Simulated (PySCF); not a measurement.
## Predicted spectroscopic data

All values are calculated (PySCF 2.14): GFN2-xTB geometry, couplings computed with B3LYP/pcJ-1 (spin–dipole term left out of most H,H and C,H couplings), GIAO PBE0/pcSseg-1 shieldings. One averaged value for each set of equivalent atoms, no solvent, no relativistic terms, one conformer.

References, each an isolated molecule treated in the same way: 1H, 13C against TMS. Multiplet labels drop J under 1 Hz and among equivalent protons, and merge close values. Unscaled 3J(H,H) run several per cent high. Splittings of carbon signals by F and P are missing where no couplings were computed. Where no couplings were computed, multiplicities follow the n + 1 count of equivalent neighbours, and m marks all less simple cases (inequivalent or close neighbours, rings, F or P nearby). Shifts are as computed. Against solution values, carbons near 30 ppm lie about +3 ppm off and those near 130 ppm about +5 ppm (rms about the fit 2.1 ppm; single classes can miss by 10 ppm). Of 1328 compounds with measured shifts, 309 miss one by over three times the rms of a fit or turn the order of signals round; such compounds aren't used in these exercises. Signals without a measured value on file couldn't be tested in this way; 1H shifts scatter by 0.2 ppm about their fit, and single ones miss by 0.5 ppm. OH and NH positions are gas-phase values without hydrogen bonding to other molecules.

Compound 1 (C₄H₈O). 1H NMR (400 MHz, computed): δ 6.59 (dq, J = 13.6, 1.9 Hz, 1H), 4.49 (dq, J = 13.6, 7.3 Hz, 1H), 3.60 (s, 3H), 1.73 (dd, J = 7.3, 1.9 Hz, 3H). 13C{1H} NMR (computed): δ 155.4 (CH), 98.9 (CH), 55.6 (CH3), 16.6 (CH3). Structure: `CO/C=C/C`.

Compound 2 (CH₈FN₃Si). 1H NMR (400 MHz, computed): δ 2.70 (s, 3H), 0.85 (br s, 1H), 0.42 (br s, 4H). 13C{1H} NMR (computed): δ 30.3 (CH3). Structure: `CN[Si](N)(N)F`.

Wall time of the runs: PBE0/pcSseg-1 NMR shielding (2 runs, 13 to 14 atoms), 9 to 22 s each; B3LYP/pcJ-1 indirect spin-spin coupling (13 atoms), 19 s. They ran on one thread of Arm Neoverse V1 (where recorded). This isn't a like-for-like benchmark. Some hosts were shared with other jobs.
